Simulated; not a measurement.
`CBC1[SiH2][SiH2]1` + CH₃NH₂ → `CBNC` + `C1[SiH2][SiH2]1` at 700 K and 1 bar (ligand exchange at a B–C bond).

Calculated with an electronic-structure code (gas phase, PBE0-D4/def2-TZVP geometries, no zero-point term in ΔE). CCSD(T)/CBS adds triple-zeta CCSD(T) − MP2 to the extrapolated MP2 energy (def2 sets, frozen cores). Each species was taken in one conformer, which may not be the lowest.

```csv
species,CCSD(T)/CBS energy (Eh),H − E (kJ/mol),S (J/(mol·K))
`CBC1[SiH2][SiH2]1`,-684.44409,360.2,532.9
CH₃NH₂,-95.75281,207.6,296.6
`CBNC`,-160.46148,346.8,414.8
`C1[SiH2][SiH2]1`,-619.77066,219.6,389.5
```

H − E and S are ideal-gas, rigid-rotor, harmonic terms from PBE0-D4/def2-TZVP, for one conformer and one mirror image of each species. 1 Eh = 2625.50 kJ/mol, R = 8.31446 J/(mol·K).

Q: By hand: ΔE, ΔH, ΔS and ΔG.

A: ΔE = (-160.46148) + (-619.77066) − (-684.44409) − (-95.75281) = -0.03524 Eh = -92.5 kJ/mol. Δ(H − E) = 346.8 + 219.6 − 360.2 − 207.6 = -1.4, so ΔH = -93.9 kJ/mol. ΔS = 414.8 + 389.5 − 532.9 − 296.6 = -25.2 J/(mol·K). ΔG = -93.9 − 700 × (-25.2)/1000 = -76.3 kJ/mol.

Q: By hand: the equilibrium constant, and the temperature at which ΔG would vanish if ΔH and ΔS stayed fixed.

A: log₁₀ K = −ΔG/(RT ln 10) = 5.7. ΔG = 0 at ΔH/ΔS = 3726 K, far beyond where these terms or the molecules hold.

ΔH outweighs TΔS. A doubt of 5 kJ/mol in ΔE shifts log₁₀ K by 0.4 here. Other conformers and mirror images would add mixing entropy, several J/(mol·K) or more a flexible species. Modes under 60 cm⁻¹, often nearly free rotors, make the harmonic entropy too high. These are equilibria of isolated gas molecules and say nothing of rates. Largest T1 diagnostic: 0.013 (customary marks: 0.02 for closed shells, 0.045 for open ones).

Wall times of runs on species here (7 to 14 atoms): PBE0-D4/def2-TZVP relaxation (4 runs), 4.4 to 64 s each; PBE0-D4/def2-TZVP vibrational analysis (4 runs), 25 s to 3.6 min each. They ran on 2 to 4 threads of AMD EPYC 7B13 or Arm Neoverse V2 (where recorded). Some hosts were shared with other jobs. The program was a development build.
